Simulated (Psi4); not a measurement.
Here is a job for Psi4.
```
memory 2 GB

molecule mol {
-1 2
C    -0.792095    1.144029    0.042949
C    -1.408159   -0.087049   -0.052194
C    -0.579659   -1.283657   -0.097117
C     0.792095   -1.144029   -0.042949
C     1.408159    0.087049    0.052194
C     0.579659    1.283657    0.097117
H    -1.414754    2.043341    0.076710
H    -2.490173   -0.178891   -0.093812
H    -1.048452   -2.261179   -0.171985
H     1.414754   -2.043341   -0.076710
H     2.490173    0.178891    0.093812
H     1.048452    2.261179    0.171985
}

set {
  basis 3-21g
  reference uks
}

energy('pbe0')
print_variables()
```

Problem. What does this run give for the number of basis functions, nuclear repulsion energy, <S^2>, total energy?

Solution. 
The number of basis functions is 66 and the nuclear repulsion energy is 202.1236 Eh. The <S^2> is 0.764 and the total energy comes out as -230.612336 Ha.

A gas-phase anion may not be bound at this level; its values then depend on the basis.

These values belong to the state on which the SCF converged, which isn't shown to be the lowest.
